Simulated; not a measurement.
The gradient vanishes at this geometry of Al(Me)(OH) (point group Cs).

```xyz
7

Al     0.8226    -0.5347     0.4020
C      0.0217     0.8921    -0.6736
H     -0.6355     1.4874    -0.0388
H     -0.5938     0.4436    -1.4544
H      0.7462     1.5529    -1.1408
O     -0.2948    -1.5523     1.1747
H     -0.0663    -2.2890     1.7308
```
Charge 0, spin multiplicity 2.

Question: Minimum or saddle, according to r2SCAN0/def2-TZVP, unrestricted as run?

Answer: Minimum. Vibrational wavenumbers (cm⁻¹): 42, 194, 364, 576, 582, 617, 695, 851, 1200, 1455, 1465, 3068, 3150, 3184, 4015. At this point <S²> = 0.75.
